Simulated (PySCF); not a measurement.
B(H)2(Cl)(HNMe2) (C2H9BClN), SMILES BCl.CNC (of its parts, which are bonded in the computed structure), neutral, multiplicity 1.

The structure is a stationary point at B3LYP-D3(BJ)/def2-SVP. The structure was generated by enumeration; whether it is a known compound was not checked.

Calculation: B3LYP-D3(BJ)/def2-SVP run with PySCF.

Frequencies are harmonic and unscaled.

Computed normal modes with their intensities:
```json
[
 {"mode": "1", "ν (cm⁻¹)": "122", "IR (km/mol)": "0.4", "Raman (Å⁴/amu)": "0.7", "depolarisation": "0.75", "moving atoms (share of kinetic energy)": "C 35 %, H 34 %, Cl 18 %, B 12 %"},
 {"mode": "2", "ν (cm⁻¹)": "209", "IR (km/mol)": "3.9", "Raman (Å⁴/amu)": "1.1", "depolarisation": "0.75", "moving atoms (share of kinetic energy)": "Cl 39 %, C 30 %, H 25 %"},
 {"mode": "3", "ν (cm⁻¹)": "235", "IR (km/mol)": "0.1", "Raman (Å⁴/amu)": "0.1", "depolarisation": "0.75", "moving atoms (share of kinetic energy)": "H 93 %"},
 {"mode": "4", "ν (cm⁻¹)": "265", "IR (km/mol)": "1.5", "Raman (Å⁴/amu)": "0.2", "depolarisation": "0.11", "moving atoms (share of kinetic energy)": "H 86 %"},
 {"mode": "5", "ν (cm⁻¹)": "349", "IR (km/mol)": "8.8", "Raman (Å⁴/amu)": "0.1", "depolarisation": "0.75", "moving atoms (share of kinetic energy)": "H 43 %, C 30 %, B 17 %, N 10 %"},
 {"mode": "6", "ν (cm⁻¹)": "403", "IR (km/mol)": "0.1", "Raman (Å⁴/amu)": "0.8", "depolarisation": "0.74", "moving atoms (share of kinetic energy)": "H 39 %, C 38 %, B 12 %, N 10 %"},
 {"mode": "7", "ν (cm⁻¹)": "483", "IR (km/mol)": "5.3", "Raman (Å⁴/amu)": "1.1", "depolarisation": "0.55", "moving atoms (share of kinetic energy)": "N 45 %, H 26 %, Cl 16 %"},
 {"mode": "8", "ν (cm⁻¹)": "643", "IR (km/mol)": "5.9", "Raman (Å⁴/amu)": "6.8", "depolarisation": "0.05", "moving atoms (share of kinetic energy)": "B 58 %, H 16 %, C 12 %"},
 {"mode": "9", "ν (cm⁻¹)": "679", "IR (km/mol)": "57.8", "Raman (Å⁴/amu)": "4.6", "depolarisation": "0.75", "moving atoms (share of kinetic energy)": "B 52 %, H 20 %, N 15 %, Cl 11 %"},
 {"mode": "10", "ν (cm⁻¹)": "840", "IR (km/mol)": "1.6", "Raman (Å⁴/amu)": "2.8", "depolarisation": "0.75", "moving atoms (share of kinetic energy)": "H 69 %, B 27 %"},
 {"mode": "11", "ν (cm⁻¹)": "922", "IR (km/mol)": "47.1", "Raman (Å⁴/amu)": "8.3", "depolarisation": "0.31", "moving atoms (share of kinetic energy)": "C 44 %, H 27 %, N 26 %"},
 {"mode": "12", "ν (cm⁻¹)": "943", "IR (km/mol)": "0.0", "Raman (Å⁴/amu)": "9.8", "depolarisation": "0.75", "moving atoms (share of kinetic energy)": "H 88 %"},
 {"mode": "13", "ν (cm⁻¹)": "1038", "IR (km/mol)": "14.3", "Raman (Å⁴/amu)": "0.9", "depolarisation": "0.75", "moving atoms (share of kinetic energy)": "H 79 %, C 16 %"},
 {"mode": "14", "ν (cm⁻¹)": "1061", "IR (km/mol)": "0.4", "Raman (Å⁴/amu)": "7.6", "depolarisation": "0.75", "moving atoms (share of kinetic energy)": "H 65 %, C 25 %, N 10 %"},
 {"mode": "15", "ν (cm⁻¹)": "1062", "IR (km/mol)": "104.0", "Raman (Å⁴/amu)": "2.9", "depolarisation": "0.58", "moving atoms (share of kinetic energy)": "H 93 %"},
 {"mode": "16", "ν (cm⁻¹)": "1175", "IR (km/mol)": "69.9", "Raman (Å⁴/amu)": "10.5", "depolarisation": "0.75", "moving atoms (share of kinetic energy)": "H 78 %, B 11 %"},
 {"mode": "17", "ν (cm⁻¹)": "1186", "IR (km/mol)": "20.6", "Raman (Å⁴/amu)": "4.4", "depolarisation": "0.75", "moving atoms (share of kinetic energy)": "H 44 %, N 33 %, C 22 %"},
 {"mode": "18", "ν (cm⁻¹)": "1196", "IR (km/mol)": "52.7", "Raman (Å⁴/amu)": "6.7", "depolarisation": "0.72", "moving atoms (share of kinetic energy)": "H 87 %, B 10 %"},
 {"mode": "19", "ν (cm⁻¹)": "1255", "IR (km/mol)": "1.5", "Raman (Å⁴/amu)": "1.9", "depolarisation": "0.08", "moving atoms (share of kinetic energy)": "H 54 %, N 24 %, C 22 %"},
 {"mode": "20", "ν (cm⁻¹)": "1300", "IR (km/mol)": "18.7", "Raman (Å⁴/amu)": "1.9", "depolarisation": "0.62", "moving atoms (share of kinetic energy)": "H 70 %, N 16 %, C 13 %"},
 {"mode": "21", "ν (cm⁻¹)": "1415", "IR (km/mol)": "5.6", "Raman (Å⁴/amu)": "1.2", "depolarisation": "0.75", "moving atoms (share of kinetic energy)": "H 84 %, C 11 %"},
 {"mode": "22", "ν (cm⁻¹)": "1425", "IR (km/mol)": "1.2", "Raman (Å⁴/amu)": "0.7", "depolarisation": "0.75", "moving atoms (share of kinetic energy)": "H 84 %, C 12 %"},
 {"mode": "23", "ν (cm⁻¹)": "1449", "IR (km/mol)": "7.9", "Raman (Å⁴/amu)": "3.7", "depolarisation": "0.47", "moving atoms (share of kinetic energy)": "H 84 %, C 15 %"},
 {"mode": "24", "ν (cm⁻¹)": "1468", "IR (km/mol)": "6.6", "Raman (Å⁴/amu)": "19.2", "depolarisation": "0.75", "moving atoms (share of kinetic energy)": "H 95 %"},
 {"mode": "25", "ν (cm⁻¹)": "1474", "IR (km/mol)": "13.1", "Raman (Å⁴/amu)": "15.7", "depolarisation": "0.74", "moving atoms (share of kinetic energy)": "H 96 %"},
 {"mode": "26", "ν (cm⁻¹)": "1474", "IR (km/mol)": "4.5", "Raman (Å⁴/amu)": "9.5", "depolarisation": "0.75", "moving atoms (share of kinetic energy)": "H 97 %"},
 {"mode": "27", "ν (cm⁻¹)": "1494", "IR (km/mol)": "29.6", "Raman (Å⁴/amu)": "7.0", "depolarisation": "0.70", "moving atoms (share of kinetic energy)": "H 96 %"},
 {"mode": "28", "ν (cm⁻¹)": "2473", "IR (km/mol)": "161.1", "Raman (Å⁴/amu)": "133.3", "depolarisation": "0.07", "moving atoms (share of kinetic energy)": "H 95 %"},
 {"mode": "29", "ν (cm⁻¹)": "2539", "IR (km/mol)": "198.2", "Raman (Å⁴/amu)": "56.9", "depolarisation": "0.75", "moving atoms (share of kinetic energy)": "H 88 %, B 12 %"},
 {"mode": "30", "ν (cm⁻¹)": "3050", "IR (km/mol)": "13.5", "Raman (Å⁴/amu)": "3.9", "depolarisation": "0.75", "moving atoms (share of kinetic energy)": "H 97 %"},
 {"mode": "31", "ν (cm⁻¹)": "3055", "IR (km/mol)": "37.4", "Raman (Å⁴/amu)": "230.6", "depolarisation": "0.05", "moving atoms (share of kinetic energy)": "H 97 %"},
 {"mode": "32", "ν (cm⁻¹)": "3153", "IR (km/mol)": "1.9", "Raman (Å⁴/amu)": "12.1", "depolarisation": "0.75", "moving atoms (share of kinetic energy)": "H 91 %, C 9 %"},
 {"mode": "33", "ν (cm⁻¹)": "3154", "IR (km/mol)": "10.9", "Raman (Å⁴/amu)": "87.2", "depolarisation": "0.68", "moving atoms (share of kinetic energy)": "H 90 %, C 10 %"},
 {"mode": "34", "ν (cm⁻¹)": "3179", "IR (km/mol)": "0.9", "Raman (Å⁴/amu)": "30.0", "depolarisation": "0.75", "moving atoms (share of kinetic energy)": "H 90 %, C 10 %"},
 {"mode": "35", "ν (cm⁻¹)": "3179", "IR (km/mol)": "1.5", "Raman (Å⁴/amu)": "47.2", "depolarisation": "0.75", "moving atoms (share of kinetic energy)": "H 90 %, C 10 %"},
 {"mode": "36", "ν (cm⁻¹)": "3479", "IR (km/mol)": "22.7", "Raman (Å⁴/amu)": "65.7", "depolarisation": "0.24", "moving atoms (share of kinetic energy)": "H 93 %"}
]
```
